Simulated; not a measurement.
Values are calculated unless marked as measured or tabulated.
Species: Te+. Configuration: [Kr] 4d10 5s2 5p2 6s1 (not the ground configuration). Level of theory: scalar-relativistic Kohn-Sham, r2SCAN, spin-polarised, spherical densities, finite nucleus; open shells are filled with parallel spins first (spin-orbit coupling, left out, can overturn this in heavy ions); meta-GGA in the generalised Kohn-Sham scheme; Fermi nuclear charge, rms radius 4.7423 fm (a radial shooting solver on a logarithmic mesh with Libxc functionals).

X-ray form factor f0, the Fourier transform of the density (f0(0) = 51):

sin(theta)/lambda (1/angstrom)  f0 (electrons)
0.05                                    49.851
0.1                                     47.353
0.15                                    44.575
0.2                                     41.724
0.25                                    38.892
0.3                                     36.202
0.4                                     31.426
0.5                                     27.442
0.6                                     24.225
0.8                                     19.789
1                                       16.980
1.25                                    14.220
1.5                                     11.718
2                                        7.912

The calculation behind this took 0.29 s (wall time) on one thread (processor not recorded).
